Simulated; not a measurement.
Input (CCSD(T)/def2-QZVPP):
A basis named .json is the Basis Set Exchange file of that set.

Input:
```yaml
crystal:
  periodic: [false, false, false]
  atoms:
    - {symbol: Sb, position_ang: [-0.00000000, -0.00000000, -1.29667752]}
    - {symbol: Sb, position_ang: [0.00000000, 0.00000000, 1.29667752]}
basis:
  gaussian:
    orbitals: def2-QZVPP.json
total_charge: 1
magnetization: {spin_polarized: true, initial_magnetization: 1}
correlation: {method: ccsd_t, electrons: outside_noble_gas}
```

Output:

```
Functional definition: HF
integrals: 0.75 GiB planned
1021 factors; integrals over basis functions are off by at most 5.4e-4 eV
mean field: 0.75 GiB planned
mean field evaluation 1: about -13013.8414 eV, gradient 9.1e0 eV
mean field evaluation 2: about -13013.9355 eV, gradient 9.0e0 eV
mean field evaluation 4: about -13014.3264 eV, gradient 1.1e0 eV
mean field evaluation 8: about -13014.3426 eV, gradient 1.1e-4 eV
mean field evaluation 16: about -13014.3426 eV, gradient 6.3e-5 eV
mean field evaluation 32: about -13014.7596 eV, gradient 1.4e0 eV
mean field evaluation 64: about -13014.6068 eV, gradient 5.2e-1 eV
mean field evaluation 96: about -13014.3351 eV, gradient 7.3e-1 eV
mean field evaluation 128: about -13013.8722 eV, gradient 2.4e-3 eV
mean field evaluation 160: about -13009.6583 eV, gradient 1.4e1 eV
mean field evaluation 192: about -13014.7629 eV, gradient 7.1e-1 eV
mean field evaluation 224: about -13014.8105 eV, gradient 3.0e-1 eV
mean field evaluation 256: about -13009.6208 eV, gradient 1.3e1 eV
mean field evaluation 288: about -13014.3076 eV, gradient 1.0e0 eV
mean field evaluation 320: about -13014.3426 eV, gradient 1.7e-3 eV
mean field evaluation 352: about -13014.8051 eV, gradient 9.6e-2 eV
mean field evaluation 384: about -13014.2523 eV, gradient 2.6e0 eV
mean field evaluation 416: about -13013.8722 eV, gradient 9.7e-3 eV
mean field evaluation 448: about -13013.3543 eV, gradient 3.9e0 eV
mean field evaluation 480: about -13013.5244 eV, gradient 6.0e0 eV
mean field evaluation 512: about -13012.4460 eV, gradient 4.3e-2 eV
mean field evaluation 544: about -13013.8632 eV, gradient 2.6e-1 eV
mean field evaluation 576: about -13014.3404 eV, gradient 6.8e-2 eV
mean field evaluation 608: about -13011.2346 eV, gradient 9.5e0 eV
mean field evaluation 640: about -13013.3799 eV, gradient 9.3e-2 eV
mean field evaluation 672: about -13012.3837 eV, gradient 2.9e-2 eV
mean field evaluation 704: about -13012.3991 eV, gradient 3.7e-1 eV
mean field evaluation 736: about -13012.4887 eV, gradient 6.2e-2 eV
mean field evaluation 768: about -13012.3208 eV, gradient 6.8e-1 eV
mean field evaluation 800: about -13012.3456 eV, gradient 2.5e-2 eV
mean field evaluation 832: about -13012.3459 eV, gradient 8.5e-1 eV
mean field evaluation 864: about -13010.3985 eV, gradient 1.4e1 eV
mean field evaluation 896: about -13011.2758 eV, gradient 3.2e-3 eV
mean field evaluation 928: about -13014.3426 eV, gradient 2.6e-2 eV
mean field evaluation 960: about -13013.3468 eV, gradient 4.8e-1 eV
mean field evaluation 992: about -13012.9688 eV, gradient 2.9e-3 eV
mean field evaluation 1024: about -13012.4479 eV, gradient 9.6e-2 eV
mean field evaluation 1056: about -13012.4129 eV, gradient 2.1e-3 eV
mean field evaluation 1088: about -13012.2828 eV, gradient 5.1e-1 eV
mean field evaluation 1120: about -13011.8207 eV, gradient 1.3e-3 eV
mean field evaluation 1152: about -13011.6999 eV, gradient 4.0e-1 eV
mean field evaluation 1184: about -13011.5541 eV, gradient 5.1e-4 eV
mean field evaluation 1216: about -13011.5110 eV, gradient 5.2e0 eV
mean field evaluation 1248: about -13013.8697 eV, gradient 4.1e-1 eV
mean field evaluation 1280: about -13012.9688 eV, gradient 6.3e-4 eV
mean field evaluation 1312: about -13012.4886 eV, gradient 1.0e-1 eV
mean field evaluation 1344: about -13012.4482 eV, gradient 3.9e-4 eV
mean field evaluation 1376: about -13012.4094 eV, gradient 5.4e-1 eV
mean field evaluation 1408: about -13012.2972 eV, gradient 4.0e-3 eV
mean field evaluation 1440: about -13011.8042 eV, gradient 3.4e-1 eV
mean field evaluation 1472: about -13011.5540 eV, gradient 3.9e-2 eV
mean field evaluation 1504: about -13011.7004 eV, gradient 7.9e0 eV
mean field evaluation 1536: about -13012.3837 eV, gradient 8.1e-4 eV
mean field -13014.80607390 eV, -478.2853014636 hartree, gradient 2.9e-6 eV, S^2 1.456191; 33 other end points of the search recorded, 0 dependent functions left out
determinant -13014.80607390 eV, -478.2853014636 hartree, with singles and doubles -13020.24405201 eV, -478.4851434728 hartree
determinant -13014.61912897 eV, -478.2784313641 hartree, with singles and doubles -13019.60755478 eV, -478.4617526311 hartree
determinant -13013.87224420 eV, -478.2509838550 hartree, with singles and doubles -13018.79680171 eV, -478.4319580054 hartree
determinant -13013.38012252 eV, -478.2328987168 hartree, with singles and doubles -13018.15486145 eV, -478.4083671360 hartree
determinant -13013.34974611 eV, -478.2317824043 hartree, with singles and doubles -13019.77376615 eV, -478.4678607865 hartree
determinant -13012.96877684 eV, -478.2177820418 hartree, with singles and doubles -13018.25005152 eV, -478.4118653065 hartree
determinant -13012.48885373 eV, -478.2001451930 hartree, with singles and doubles -13016.84923397 eV, -478.3603862111 hartree
determinant -13012.44824150 eV, -478.1986527210 hartree, with singles and doubles -13017.72664748 eV, -478.3926305628 hartree
determinant -13012.41285678 eV, -478.1973523566 hartree, with singles and doubles -13017.72237398 eV, -478.3924735146 hartree
determinant -13012.38371025 eV, -478.1962812412 hartree, with singles and doubles -13017.92297936 eV, -478.3998456263 hartree
determinant -13012.34570659 eV, -478.1948846324 hartree, with singles and doubles -13017.62086839 eV, -478.3887432530 hartree
determinant -13012.29722270 eV, -478.1931028824 hartree, with singles and doubles -13017.65990297 eV, -478.3901777475 hartree
determinant -13011.91197009 eV, -478.1789451102 hartree, with singles and doubles -13017.75825384 eV, -478.3937920753 hartree
determinant -13011.82069173 eV, -478.1755906922 hartree, with singles and doubles -13018.42059833 eV, -478.4181327862 hartree
determinant -13011.70963886 eV, -478.1715095744 hartree, with singles and doubles -13018.34340319 eV, -478.4152959171 hartree
determinant -13011.55407619 eV, -478.1657927520 hartree, with singles and doubles -13018.01175974 eV, -478.4031082453 hartree
determinant -13014.80607390 eV, -478.2853014636 hartree, with singles and doubles -13020.15992117 eV, -478.4820517216 hartree
determinant -13013.34974611 eV, -478.2317824043 hartree, with singles and doubles -13019.62713715 eV, -478.4624722702 hartree
determinant -13014.34257998 eV, -478.2682683760 hartree, with singles and doubles -13020.34260136 eV, -478.4887650948 hartree
18 core orbitals not correlated
reference -13014.80607390 eV, -478.2853014636 hartree; 5, 4 occupied and 141, 142 virtual orbitals, 1021 factors
second order -4.40304807 eV of doubles, -0.00000000 eV of singles
coupled cluster: 1.52 GiB planned
cycle   1  -5.35384704 eV  change    2.2e-7 eV  update   2.3e-6
coupled cluster: 1.52 GiB planned
perturbative correction -0.39539326 eV, -0.0145304342 hartree
Total energy: -13020.55531421 eV, -478.4965821477 hartree
```

The determinant is spin-contaminated: <S^2> is 1.46 against 0.75 for a pure state. It is the lowest unrestricted Hartree-Fock solution found, but a poor reference for coupled cluster: the T1 diagnostic is 0.095, and the higher determinant at -13014.34 eV gives a lower CCSD energy (-13020.34 against -13020.16 eV). The total energy belongs to this broken-symmetry reference and is not a reliable ground-state energy of Sb2+.
